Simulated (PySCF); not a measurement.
Bonds: Ti1-F2, Ti1-F3, Ti1-N4, Ti1-N7, Ti1-F16, Ti1-F17, N4-C5, C5-C6, C6-N7. N4 carries H8, H9; C5 carries H10, H11; C6 carries H12, H13; N7 carries H14, H15.

Geometry: PBE0-D3(BJ)/def2-SVP; GIAO shifts from PySCF 2.14, gas phase, non-relativistic, averaged over equivalent atoms.

At PBE/pcSseg-1 (pcSseg-2 on Ti) (249 basis functions):
```json
{"atoms": "Ti1", "δ (ppm)": "-935.2"}
{"atoms": "F16/F17", "δ (ppm)": "280.8"}
{"atoms": "F2/F3", "δ (ppm)": "197.9"}
{"atoms": "N4/N7", "δ (ppm)": "69.1"}
{"atoms": "C5/C6", "δ (ppm)": "45.7"}
{"atoms": "H10/H11/H12/H13", "δ (ppm)": "2.98"}
{"atoms": "H8/H9/H14/H15", "δ (ppm)": "1.82"}
```

Shifts are taken against calculated references (same method and geometry level): TiCl4 for ⁴⁹Ti (σref -987.14); CFCl3 for ¹⁹F (σref 144.73); ¹⁵N (σref 265.06) against NH3; ¹³C (σref 180.03) and ¹H (σref 31.20) vs TMS.

What do these become at B3LYP/pcSseg-1 (pcSseg-2 on Ti)?

Results:


| atoms | δ at B3LYP/pcSseg-1 (pcSseg-2 on Ti) | change |
| --- | --- | --- |
| Ti1 | -1065.4 | -130.2 |
| F16/F17 | 292.0 | +11.2 |
| F2/F3 | 199.2 | +1.3 |
| N4/N7 | 67.0 | -2.1 |
| C5/C6 | 44.9 | -0.8 |
| H10/H11/H12/H13 | 2.92 | -0.06 |
| H8/H9/H14/H15 | 1.89 | +0.07 |

Chemical shifts δ = σref − σ; TiCl4 for ⁴⁹Ti (σref -1001.30); ¹⁹F (σref 171.94) against CFCl3; NH3 for ¹⁵N (σref 263.54); ¹³C (σref 179.24), ¹H (σref 31.38) vs TMS, all at this level.

The largest change is at Ti1 (Ti bonded to 4 F, 2 N). Cost: 249 basis functions.

Unscaled 19F shifts against computed CFCl3 carry errors that often reach 10 to 50 ppm. Experimental scales use liquid or dissolved standards, which lie at an offset from isolated NH3 (liquid NH3: subtract about 20 ppm).

Wall-clock times with 17 atoms in the input: B3LYP/pcSseg-1 Ti:pcSseg-2 NMR shielding, 57 s; PBE/pcSseg-1 Ti:pcSseg-2 NMR shielding, 82 s. They ran on 2 threads of AMD EPYC 7R43. This isn't a like-for-like benchmark. The hosts were shared, so the times are rough.
